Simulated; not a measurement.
Geometry optimisation, UKS LDA/STO-3G.

Input file:

```yaml
crystal:
  periodic: [false, false, false]
  atoms:
    - { symbol: C, position_ang: [2.1497, 0.661, 1.2565] }
    - { symbol: "N", position_ang: [0.7666, 0.6917, 0.6465] }
    - { symbol: C, position_ang: [0.3913, -0.6279, 0.1294] }
    - { symbol: O, position_ang: [1.2386, -0.8373, -1.0559] }
    - { symbol: Si, position_ang: [-1.4835, -0.7541, -0.0508] }
    - { symbol: C, position_ang: [-2.1439, 0.5949, -1.1508] }
    - { symbol: H, position_ang: [2.9027, 0.4215, 0.5301] }
    - { symbol: H, position_ang: [2.3688, 1.7338, 1.59] }
    - { symbol: H, position_ang: [2.1551, 0.0557, 2.1535] }
    - { symbol: H, position_ang: [0.7874, 1.3206, -0.1362] }
    - { symbol: H, position_ang: [0.6962, -1.4043, 0.8871] }
    - { symbol: H, position_ang: [1.021, -1.7614, -1.302] }
    - { symbol: H, position_ang: [-2.1999, -0.6528, 1.2815] }
    - { symbol: H, position_ang: [-1.8327, -2.0674, -0.6007] }
    - { symbol: H, position_ang: [-3.2252, 0.4577, -1.2833] }
    - { symbol: H, position_ang: [-1.667, 0.5652, -2.118] }
    - { symbol: H, position_ang: [-1.9442, 1.6029, -0.7365] }
magnetization:
  spin_polarized: true
basis:
  gaussian: { orbitals: STO-3G }
hamiltonian:
  xc: lda
relax:
  f_tol: 0.02
  max_steps: 40
```

Launched with:

```bash
$ dft run input.yaml --threads 1 --pin off --max-ram 2048MiB --backend cpu --events-out ev --progress --plain --runs-dir out
```

Where does it end, and by what steps?

It converged. Limits of this set-up: minimal basis. After 9 steps the energy has fallen by 0.457 eV; H10 moved furthest, 0.30 Å.

```csv
step,energy less start (eV),largest force component (eV/Å),accepted
0,0.0000,3.371,yes
1,-0.4146,0.649,yes
2,-0.4425,0.195,yes
3,-0.4488,0.113,yes
4,-0.4516,0.092,yes
5,-0.4550,0.067,yes
6,-0.4559,0.038,yes
7,-0.4564,0.028,yes
8,-0.4567,0.025,yes
9,-0.4568,0.018,yes
```

```xyz
17
Properties=species:S:1:pos:R:3
C 2.117 0.761 1.114
N 0.654 0.657 0.789
C 0.368 -0.710 0.259
O 1.236 -0.945 -0.909
Si -1.507 -0.806 -0.097
C -2.042 0.672 -1.097
H 2.767 0.409 0.286
H 2.358 1.813 1.348
H 2.322 0.141 2.006
H 0.501 1.310 -0.036
H 0.626 -1.419 1.087
H 1.049 -1.942 -1.100
H -2.238 -0.868 1.156
H -1.766 -2.026 -0.841
H -3.108 0.611 -1.354
H -1.472 0.741 -2.034
H -1.885 1.602 -0.534
```

The run took 42 s on 1 thread of Arm Neoverse V1, with other jobs on the host, peak memory 0.17 GiB.
